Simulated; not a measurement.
The numbers below are computed, except where a source is named.
Task: The plutonium ion Pu34+, 60 electrons, occupied as [Kr] 4d10 4f14. Level of theory: Dirac Kohn-Sham, relativistic LDA (MacDonald-Vosko exchange, VWN5 correlation), spin-unpolarised, spherical densities, finite nucleus; Fermi nuclear charge, rms radius 5.8948 fm (a radial shooting solver on a logarithmic mesh with Libxc functionals).

Spin-orbit splittings of the eigenvalues, e(l+1/2) - e(l-1/2), with zeta = 2 splitting/(2l+1) and mean radii in bohr:

shell  occ.  splitting (eV)  zeta (eV)  <r> j=l-1/2  <r> j=l+1/2
2p        6            4197       2798      0.04434      0.05477
3p        6           978.0      652.0       0.1339       0.1525
3d       10           198.1      79.24       0.1311       0.1366
4p        6           265.6      177.1       0.3041       0.3388
4d       10           49.93      19.97       0.3320       0.3420
4f       14               ?          ?       0.3227       0.3273
5p        0           89.45      59.64       0.5900       0.6383

Estimate the 4f splitting.

Result: 13.85 eV (zeta = 3.959 eV).

Time and hardware: the run behind this needed 0.13 s of wall time on one thread (processor not recorded).
